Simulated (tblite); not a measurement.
Calculated harmonic vibrations of the isolated species, GFN2-xTB (tblite), most abundant isotopes, no scaling. Errors from tens to a few hundred cm⁻¹ against measured bands are possible. Modes of hydrogen on silicon and sulfur can be 10 to 20 % off. One conformer each. Thermal functions are those of the rigid rotor and harmonic oscillator, without mixing of conformers.

Question: Order these by their zero-point energy, highest first (kcal/mol).
A. `O=C[C@@H]1O[C@H](F)OC[SiH2]1`
B. `C=C(Cl)[SiH2]C(C)C`
C. `CC(C)(CS)[SiH2]F`
D. `N#C[Si@@H](N)CN[SiH3]`
E. `CO[C@H]1OC=C(F)[SiH2]O1`

Answer: B (88.8), C (86.7), D (68.6), E (67.5), A (66.8).

```json
{"SMILES": "C=C(Cl)[SiH2]C(C)C", "atoms": "18", "mass (u)": "134.03", "symmetry number": "1", "modes under 300 cm⁻¹": "8", "ZPE (kcal/mol)": "88.8", "S translation (cal/(mol K))": "43.2", "S rotation": "30.8", "S vibration": "51.8", "S": "125.7", "Cp": "54.9"}
{"SMILES": "CC(C)(CS)[SiH2]F", "atoms": "18", "mass (u)": "138.03", "symmetry number": "1", "modes under 300 cm⁻¹": "9", "ZPE (kcal/mol)": "86.7", "S translation (cal/(mol K))": "43.3", "S rotation": "30.7", "S vibration": "50.0", "S": "124.0", "Cp": "55.9"}
{"SMILES": "N#C[Si@@H](N)CN[SiH3]", "atoms": "16", "mass (u)": "131.03", "symmetry number": "1", "modes under 300 cm⁻¹": "9", "ZPE (kcal/mol)": "68.6", "S translation (cal/(mol K))": "43.1", "S rotation": "31.0", "S vibration": "57.3", "S": "131.4", "Cp": "55.4"}
{"SMILES": "CO[C@H]1OC=C(F)[SiH2]O1", "atoms": "16", "mass (u)": "150.01", "symmetry number": "1", "modes under 300 cm⁻¹": "7", "ZPE (kcal/mol)": "67.5", "S translation (cal/(mol K))": "43.5", "S rotation": "30.8", "S vibration": "44.9", "S": "119.3", "Cp": "53.5"}
{"SMILES": "O=C[C@@H]1O[C@H](F)OC[SiH2]1", "atoms": "16", "mass (u)": "150.01", "symmetry number": "1", "modes under 300 cm⁻¹": "6", "ZPE (kcal/mol)": "66.8", "S translation (cal/(mol K))": "43.5", "S rotation": "30.7", "S vibration": "44.7", "S": "119.0", "Cp": "53.8"}
```

Entropies and Cp are for 500 K and 1 bar.

Timing: 5 timed runs behind this (GFN2-xTB harmonic vibrations; inputs of 16 to 18 atoms) took 0.51 to 1.1 s of wall time each (median 0.97 s), on one thread of Arm Neoverse N1 or Arm Neoverse V2. The hosts were shared, so the times are rough.
